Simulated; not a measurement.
A nudged elastic band was laid between two geometries of C₂H₁₀BFSi₂ (16 atoms, charge 0, multiplicity 1).

Level of theory: RKS PBE-D4/STO-3G.

```
movable images  : 7
climbing image  : yes
spring          : 5.0 eV/Å²
optimiser       : quadratic models (default)
start path      : through a guess of the saddle point
force threshold : 0.05 eV/Å
iteration limit : 60
end points      : relaxed
```

Initial state:

```xyz
16
Properties=species:S:1:pos:R:3
B -1.450 -1.150 0.586
Si -0.099 -1.303 -0.851
C 0.702 0.460 -0.665
C 1.818 0.442 0.454
F 1.217 1.070 -1.832
Si -0.879 1.337 0.054
H -1.087 -1.440 1.668
H -2.582 -1.333 0.330
H -0.629 -1.387 -2.206
H 0.913 -2.342 -0.705
H 2.180 1.463 0.686
H 2.683 -0.161 0.119
H 1.426 -0.010 1.386
H -1.589 0.243 0.919
H -1.890 1.679 -0.938
H -0.756 2.411 1.040
```

Final state:

```xyz
16
Properties=species:S:1:pos:R:3
B -0.752 -2.435 0.367
Si -0.740 -0.922 -0.746
C 0.389 0.633 -0.533
C 1.424 0.378 0.638
F 1.101 0.934 -1.731
Si -0.759 2.116 -0.022
H -0.433 -2.299 1.485
H -1.463 -3.313 0.060
H -0.976 -1.041 -2.195
H 0.294 -2.469 -0.378
H 2.020 1.290 0.839
H 2.123 -0.438 0.374
H 0.894 0.090 1.566
H -1.437 1.789 1.223
H -1.754 2.350 -1.058
H 0.046 3.314 0.157
```

**Question.** What changes between the two ends?

**Answer.** Bonds formed: B1–H10.

**Question.** What energy profile does the band end with?

**Answer.** The forces met the threshold. The highest image is number 5 of 0 to 8, 79.6 kJ/mol above the first end and 20.3 kJ/mol above the last; the last end lies 59.3 kJ/mol above the first. A vibrational analysis at the climbing image gives one clearly imaginary mode, 561i cm⁻¹: a first-order saddle point. Limits of this set-up: minimal basis.

```csv
image,path coordinate (Å),energy (kJ/mol),B1–H10 (Å)
0,0.00,0.0,2.94
1,1.05,21.6,2.90
2,2.10,27.0,2.85
3,3.15,30.1,2.80
4,4.20,38.9,2.62
5,5.25,79.6,1.76
6,5.54,67.9,1.44
7,5.83,59.6,1.29
8,6.13,59.3,1.29
```

**Question.** What is the geometry of the highest image?

**Answer.** 
```xyz
16
Properties=species:S:1:pos:R:3
B -0.905 -2.349 0.477
Si -0.631 -0.989 -0.770
C 0.439 0.604 -0.512
C 1.433 0.368 0.696
F 1.198 0.896 -1.684
Si -0.741 2.074 -0.072
H -0.315 -2.344 1.493
H -1.513 -3.303 0.157
H -1.228 -1.033 -2.100
H 0.343 -2.203 -0.759
H 2.034 1.277 0.892
H 2.130 -0.464 0.478
H 0.873 0.114 1.616
H -1.481 1.745 1.138
H -1.686 2.295 -1.156
H 0.028 3.289 0.149
```

**Question.** What are the harmonic wavenumbers there?

**Answer.** 561i, 46, 110, 153, 157, 206, 229, 289, 326, 342, 464, 531, 663, 675, 706, 783, 835, 887, 938, 973, 993, 1012, 1027, 1072, 1081, 1124, 1172, 1245, 1319, 1516, 1632, 1651, 2166, 2580, 2596, 2641, 2643, 2920, 3069, 3233, 3397, 3408 cm⁻¹.

The band took 22 iterations and about 8 core-minutes.

Time of the run: 8.2 min on 1 thread of Arm Neoverse V2 (shared host), peak memory 0.11 GiB.
